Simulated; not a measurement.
Someone proposes this structure and relaxes it. Li3O2, start arrangement: zigzag chain, atoms in the order Li-Li-O-Li-O.

```xyz
5

Li    -0.4295     0.0000    -3.7362
Li     0.6442     0.0000    -1.8681
O     -0.4295     0.0000     0.0000
Li     0.6442     0.0000     1.8681
O     -0.4295     0.0000     3.7362
```
Charge 0, spin multiplicity 2.

Level of theory: B3LYP (VWN5)-D3(BJ)/def2-TZVP, unrestricted as run.

After 36 energy evaluations the energy has fallen by 157.1 kcal/mol and the atoms rearrange to a network that is planar, 5 bonds (1 Li with 1 neighbour, 2 Li with 2 neighbours, 1 O with 2 neighbours, 1 O with 3 neighbours). Against the start: No longer counted as bonds: Li1–Li2 (2.15 → 3.20 Å). Newly counted as bonds: Li1–O3 (3.74 → 1.63 Å), Li2–O5 (5.71 → 1.86 Å). The end point (C2v): minimum.

Final geometry:
```xyz
5

Li    -0.8623     0.0000    -2.2757
Li     1.2099     0.0000     0.1598
O     -0.2836     0.0000    -0.7570
Li    -0.8016     0.0000     0.9169
O      0.7374     0.0000     1.9560
```

Another start of this set ends 8.49 kcal/mol lower at this level (three-dimensional, 6 bonds (3 Li with 2 neighbours, 2 O with 3 neighbours); D3h). At the end point <S²> = 0.75. The multiplicity was held at 2; other spin states were not compared, and one may lie lower. Bonds are judged by distance (1.2 times the sum of covalent radii, 1.32 for bridging hydrogen, 1.5 where pieces are held stiffly; atoms across a flat four-ring of two O, N, S or halogen bridges, and doubly bridged s-block atoms, are not joined).
